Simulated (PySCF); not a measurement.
From one molecule to another.

First species: C₅HClF₄.
Numbering: `[F:1][C:2]1=[C:3]([C:4]([F:5])([F:6])[F:7])[C:8]/1=[CH:9]/[Cl:10]` (hydrogens: H11 on C9)

Cartesian coordinates in Å at the GFN2-xTB level; atoms count from 1:
```
atom  x, y, z in Å
F1     0.3702    2.6449   -0.0163
C2     0.2865    1.3536   -0.0009
C3    -0.5012    0.2920   -0.0417
C4    -1.8421   -0.3175   -0.1326
F5    -1.9738   -1.0734   -1.2329
F6    -2.0993   -1.1145    0.9144
F7    -2.8109    0.6041   -0.1726
C8     0.9673    0.0867    0.0698
C9     2.0203   -0.6860    0.1566
Cl10   3.6152   -0.0259    0.2607
H11    1.9732   -1.7612    0.1696
```

Second species: C3H8SSi.
SMILES with atom numbers: `[CH2:1]=[C:2]([CH3:3])[S:4][SiH3:5]` (hydrogens: H6, H7 on C1; H8, H9, H10 on C3; H11, H12, H13 on Si5)

Levels: PBE0/def2-SVPD for dipole moment, HOMO energy, LUMO energy, HOMO–LUMO gap, static isotropic polarisability and electronic spatial extent ⟨r²⟩ about the centre of nuclear charge; TDDFT PBE0/def2-SVPD for lowest singlet excitation; TDA PBE0/def2-SVPD for lowest triplet excitation (Tamm–Dancoff); GFN2-xTB for rotational constant A and rotational constant C. Geometries: GFN2-xTB. All species are isolated and taken at one optimised geometry, non-relativistic unless stated; the electronic structure was computed with PySCF and density fitting.

The conformers computed, where there is a choice (atom-mapped SMILES and torsion angles):
- `[F:1][C:2]1=[C:3]([C:4]([F:5])([F:6])[F:7])[C:8]/1=[CH:9]/[Cl:10]`: C2–C3–C4–F5 118°
- `[CH2:1]=[C:2]([CH3:3])[S:4][SiH3:5]`: C1–C2–S4–Si5 10°

Task: Which of the two has the higher dipole moment, and by how much?

Result: The second: 0.95 D against 0.66 D, a difference of 0.29 D.

Task: Which of the two has the higher HOMO–LUMO gap, and by how much?

Result: The second: 6.53 eV against 5.21 eV, a difference of 1.32 eV.

Task: Which of the two has the higher static isotropic polarisability, and by how much?

Result: The second: 86.0 au against 77.5 au, a difference of 8.5 au.

Task: Which of the two has the higher T1 energy, and by how much?

Result: The second: 4.01 eV against 3.08 eV, a difference of 0.93 eV.

Task: Which of the two has the higher rotational constant A, and by how much?

Result: The second: 6.312 GHz against 1.992 GHz, a difference of 4.320 GHz.

Task: Which of the two has the higher ⟨r²⟩, and by how much?

Result: The first: 2111 bohr² against 823 bohr², a difference of 1288 bohr².

Task: Which has the higher S1 energy?

Result: The second: 5.35 eV against 4.22 eV, a difference of 1.13 eV.

Task: Which of the two has the higher LUMO energy, and by how much?

Result: The second: -0.01 eV against -1.72 eV, a difference of 1.71 eV.

On the first: In wavenumbers S1 is 34000 cm⁻¹ (1 eV = 8065.54 cm⁻¹). S1 lies 0.99 eV below the HOMO–LUMO gap; its leading configuration is HOMO→LUMO, weight 0.98.

On the second: In atomic units the dipole is 0.38 e·bohr (1 au = 2.5417 D). The principal polarisabilities are 64.6, 89.2 and 104.2 au; their mean is the isotropic value.

Cost: of two timed runs behind this (TDDFT PBE0/def2-SVPD; inputs of 11 to 13 atoms), the shorter took 21 s of wall time and the longer 57 s, on one thread of Intel Xeon Platinum 8259CL. The hosts were shared with other jobs.
